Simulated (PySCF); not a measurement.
# How methods differ on the ionisation energy of At+

At+ [Xe] 4f14 5d10 6s2 6p4 (3P) → At(2+) [Xe] 4f14 5d10 6s2 6p3 (4S), as a difference of total energies. Calculation: PySCF 2.14, in aug-cc-pwCVTZ-PP with ECP60MDF; a scalar-relativistic core potential. Correlated levels: valence: 5s2 5p6 5d10 frozen; valence and next inner shell: nothing frozen outside the core potential. The calculations carry no spin-orbit coupling.

```
                                method  ionisation energy (eV)  difference from reference (eV)
                                   UHF                  16.649                          -1.231
                                   LDA                  18.070                          +0.190
                                   PBE                  17.733                          -0.147
                                  PBE0                  17.733                          -0.147
                                r2SCAN                  17.680                          -0.200
                               wB97X-V                  17.899                          +0.019
                               LC-wPBE                  17.794                          -0.086
                                 M06-L                  17.611                          -0.269
                                   M06                  17.731                          -0.149
                         MP2 (valence)                  17.299                          -0.581
                     SCS-MP2 (valence)                  17.367                          -0.513
    MP2 (valence and next inner shell)                  17.526                          -0.354
SCS-MP2 (valence and next inner shell)                  17.518                          -0.362
```

Reference: 17.88 ± 0.02 eV (semi-empirical (NIST evaluation); NIST Atomic Spectra Database, ionization energies).

Spin-orbit coupling is strong in these open shells (close to jj coupling). The scalar numbers leave it out and a first-order estimate fails, so it can dominate the gap to the real levels.

Errors of the correlated levels include the incompleteness of this basis and the frozen core.
